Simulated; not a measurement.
Reactions of C$_{2}$H$_{6}$BBrO$_{2}$ (`COB(Br)OC`).

Isolated molecules relaxed with PBE0-D4/def2-TZVP; ΔE leaves out vibrations. CBS: MP2 limit from def2 TZ/QZ plus the TZ coupled-cluster correction, frozen cores. This one scheme is used for every species, atoms too. No spin–orbit coupling; open shells (•) take unrestricted orbitals. Spin–orbit coupling would lower the free atoms: clearly for Br. Elements past krypton have def2 core potentials. Bonds to Br, Ge, Hf, In, Sn, Zn are less sure, by a few kJ/mol each and by 10 to 20 or more in all where they break to atoms, as the def2 sets lack core-valence functions. Scalar relativity is left out up to krypton. One conformer a species, not always the lowest. Close contacts that the SMILES don't draw, and that count in the energies: H···Hf 2.70 Å in `C[S][Hf]([F])([F])[F]`.

Task: Order these by ΔE at CCSD(T)/CBS, lowest first. (An estimate is asked.)
A. `COB(Br)OC` + `[OH][GeH]([OH])[F]` → `COB(O)Br` + `C[O][GeH]([OH])[F]`
B. `COB(Br)OC` + `OCS` → `COB(S)Br` + `COCO`
C. `COB(Br)OC` + `CC(C)CO` → `COB(Br)C(C)C` + `COCO`
D. `COB(Br)OC` + `C[NH][SnH2][OH]` → `C[N](C)[SnH2][OH]` + `COB(O)Br`
E. `COB(Br)OC` + `[OH][In]([Br])[Br]` → `COB(Br)Br` + `C[O][In]([OH])[Br]`
F. `COB(Br)OC` + `C[CH](C)[Zn][F]` → `COB(Br)C(C)C` + `C[O][Zn][F]`
G. `COB(Br)OC` → `CO[B]OC`• + Br•
H. `COB(Br)OC` + `[F][Hf]([F])([F])[SH]` → `C[S][Hf]([F])([F])[F]` + `COB(O)Br`

Result: H (-36.2 kJ/mol), D (-24.0 kJ/mol), A (+4.7 kJ/mol), B (+48.6 kJ/mol), F (+84.5 kJ/mol), C (+140.9 kJ/mol), E (+167.5 kJ/mol), G (+470.6 kJ/mol).

Largest T1 diagnostic: 0.017, for `C[O][Zn][F]`.

Wall-clock times of runs on species here (5 to 17 atoms): PBE0-D4/def2-TZVP relaxation (19 runs), 10 s to 6.3 min each on 2 to 8 threads, plus one NVIDIA H100 GPU for 6 of the runs; PBE0-D4/def2-TZVP vibrational analysis (10 runs), 35 s to 3 min each on 2 to 8 threads, plus one NVIDIA H100 GPU for one of the runs. They ran on various AMD EPYC, Arm Neoverse and Intel Xeon processors (where recorded). Some hosts and some GPUs were shared with other jobs. The program was a development build.
